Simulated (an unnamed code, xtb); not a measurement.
## Relative energy of two structures of C3H6ClGa

Structure a is a singlet given by its coordinates and structure b is `C=C[CH2][GaH][Cl]`, a singlet. Both are isolated molecules in the gas phase, relaxed with r2SCAN-D4/def2-SVP; the shapes shown needn't be the lowest conformers.

a (Å):

```yaml
atoms:
  - { symbol: C, position_ang: [-1.0419, 0.6392, -0.8147] }
  - { symbol: C, position_ang: [-0.0068, -0.2300, -0.1618] }
  - { symbol: C, position_ang: [0.4724, -1.3533, -0.7319] }
  - { symbol: Cl, position_ang: [-0.0407, 2.0432, 2.4689] }
  - { symbol: Ga, position_ang: [0.7256, 0.2209, 1.5837] }
  - { symbol: H, position_ang: [-0.6753, 1.6719, -0.9386] }
  - { symbol: H, position_ang: [-1.9463, 0.7183, -0.1881] }
  - { symbol: H, position_ang: [-1.3379, 0.2530, -1.8042] }
  - { symbol: H, position_ang: [0.1276, -1.6928, -1.7201] }
  - { symbol: H, position_ang: [1.2271, -1.9827, -0.2448] }
  - { symbol: H, position_ang: [1.7857, -0.5539, 2.4151] }
```

Close contacts (Å): C1–C2 1.50, C2–C3 1.35, C2–Ga5 1.95, Cl4–Ga5 2.17, C1–H6 1.10, C1–H7 1.10, C1–H8 1.10, C3–H9 1.10, C3–H10 1.10, Ga5–H11 1.55.

b (Å):

```xyz
11

C    -1.5941   -0.0611   -0.5287
C    -0.3832   -0.6031   -0.7678
C     0.9289    0.0940   -0.6060
Cl    0.4185    1.6639    2.4351
Ga    1.0214   -0.1134    1.3504
H    -1.7037    0.9938   -0.2515
H    -2.5073   -0.6551   -0.6196
H    -0.3362   -1.6705   -1.0266
H     0.8830    1.1667   -0.8442
H     1.7461   -0.3907   -1.1567
H     1.2566   -1.3883    2.2057
```

Which of the two would you expect CCSD(T)/def2-SVP + ΔMP2/def2-TZVPP electronic energies to favour?

Structure a; the calculation gives E(b) − E(a) = +1.83 kcal/mol.

How the difference moves with the method:

```json
{"level": "r2SCAN-D4/def2-SVP", "geometry": "r2SCAN-D4/def2-SVP", "E(b) − E(a) (kcal/mol)": "+1.33", "departure from the last row (kcal/mol)": "−0.50", "job, with rough time for the two": "optimisation, 1.9 min"}
{"level": "HF/def2-SVP", "geometry": "r2SCAN-D4/def2-SVP", "E(b) − E(a) (kcal/mol)": "+3.74", "departure from the last row (kcal/mol)": "+1.90", "job, with rough time for the two": "part of the CCSD(T) run"}
{"level": "MP2/def2-SVP", "geometry": "r2SCAN-D4/def2-SVP", "E(b) − E(a) (kcal/mol)": "+2.39", "departure from the last row (kcal/mol)": "+0.56", "job, with rough time for the two": "part of the CCSD(T) run"}
{"level": "CCSD(T)/def2-SVP", "geometry": "r2SCAN-D4/def2-SVP", "E(b) − E(a) (kcal/mol)": "+2.64", "departure from the last row (kcal/mol)": "+0.80", "job, with rough time for the two": "single point"}
{"level": "CCSD(T)/def2-SVP + ΔMP2/def2-TZVPP", "geometry": "r2SCAN-D4/def2-SVP", "E(b) − E(a) (kcal/mol)": "+1.83", "departure from the last row (kcal/mol)": "", "job, with rough time for the two": "single point, 37 s"}
```

None of the levels shown reverses the order. The largest departure from CCSD(T)/def2-SVP + ΔMP2/def2-TZVPP is that of HF/def2-SVP, 1.90 kcal/mol. Levels run at GFN2-xTB geometries aren't shown. The last row adds to CCSD(T) the change of the MP2 difference between the two basis sets, here −0.80 kcal/mol.

With thermal terms from frequencies at re-optimised GFN2-xTB minima (ideal gas, soft modes damped towards free rotors, one conformer each, 298.15 K, 1 atm): on the last row, ΔE + ΔZPE = +1.52, ΔH = +1.39, ΔG = +1.67 kcal/mol.

The correlated steps freeze 17 core orbitals; the filled d shell of Ga is correlated, in a basis made for valence electrons. Codes used: unnamed code, xtb 6.7.1; the last row on 2 threads of Intel(R) Xeon(R) Platinum 8488C (Sapphire Rapids) on a shared host.

Wall-clock times with 11 atoms in the input: unnamed code (10 runs), 0.28 to 89 s each. They ran on 2 threads of Intel Xeon Platinum 8488C (Sapphire Rapids). The times give a sense of scale. The machines were shared, and the unnamed code was a development build.
